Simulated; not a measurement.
The numbers below are computed, except where a source is named.
Isoelectronic series with 54 electrons, each ion in its NIST ground configuration. Code: a radial shooting solver on a logarithmic mesh with Libxc functionals. Model: Dirac Kohn-Sham, PBE, spin-unpolarised, spherical densities, point nucleus; open shells are shared between the two j in proportion to 2j + 1. Total energies (hartree) and mean radii <r> (bohr) (* marks an orbital that is empty in some or all of the ions):

Pa37+: configuration [Kr] 4d10 4f8; E (hartree) -26553.6032; 5s1/2* 0.5817; 4f7/2 0.3256; 4f5/2 0.3216; 4d5/2 0.3451; 4d3/2 0.3363
U38+: configuration [Kr] 4d10 4f8; E (hartree) -27282.5544; 5s1/2* 0.5702; 4f7/2 0.3194; 4f5/2 0.3155; 4d5/2 0.3393; 4d3/2 0.3304
Np39+: configuration [Kr] 4d10 4f8; E (hartree) -28024.8745; 5s1/2* 0.5591; 4f7/2 0.3135; 4f5/2 0.3096; 4d5/2 0.3337; 4d3/2 0.3248
Pu40+: configuration [Kr] 4d10 4f8; E (hartree) -28780.8233; 5s1/2* 0.5483; 4f7/2 0.3078; 4f5/2 0.3039; 4d5/2 0.3282; 4d3/2 0.3194
Am41+: configuration [Kr] 4d10 4f8; E (hartree) -29550.6755; 5s1/2* 0.5378; 4f7/2 0.3024; 4f5/2 0.2984; 4d5/2 0.3230; 4d3/2 0.3141
Cm42+: configuration [Kr] 4d10 4f8; E (hartree) -30334.7215; 5s1/2* 0.5277; 4f7/2 0.2971; 4f5/2 0.2931; 4d5/2 0.3179; 4d3/2 0.3090
Bk43+: configuration [Kr] 4d10 4f8; E (hartree) -31133.2690; 5s1/2* 0.5179; 4f7/2 0.2920; 4f5/2 0.2880; 4d5/2 0.3130; 4d3/2 0.3040
Cf44+: configuration [Kr] 4d10 4f8; E (hartree) -31946.6442; 5s1/2* 0.5083; 4f7/2 0.2872; 4f5/2 0.2831; 4d5/2 0.3082; 4d3/2 0.2992
Es45+: configuration [Kr] 4d10 4f8; E (hartree) -32775.1936; 5s1/2* 0.4990; 4f7/2 0.2824; 4f5/2 0.2784; 4d5/2 0.3035; 4d3/2 0.2945
Fm46+: configuration [Kr] 4d10 4f8; E (hartree) -33619.2859; 5s1/2* 0.4900; 4f7/2 0.2779; 4f5/2 0.2738; 4d5/2 0.2990; 4d3/2 0.2900
Md47+: configuration [Kr] 4d10 4f8; E (hartree) -34479.3137; 5s1/2* 0.4813; 4f7/2 0.2735; 4f5/2 0.2694; 4d5/2 0.2946; 4d3/2 0.2855
No48+: configuration [Kr] 4d10 4f8; E (hartree) -35355.6962; 5s1/2* 0.4727; 4f7/2 0.2692; 4f5/2 0.2651; 4d5/2 0.2904; 4d3/2 0.2813
Lr49+: configuration [Kr] 4d10 4f8; E (hartree) -36248.8815; 5s1/2* 0.4644; 4f7/2 0.2651; 4f5/2 0.2610; 4d5/2 0.2863; 4d3/2 0.2771

Timing: 13 timed runs behind this needed 0.11 to 0.14 s of wall time each (median 0.13 s), on one thread (processor not recorded).
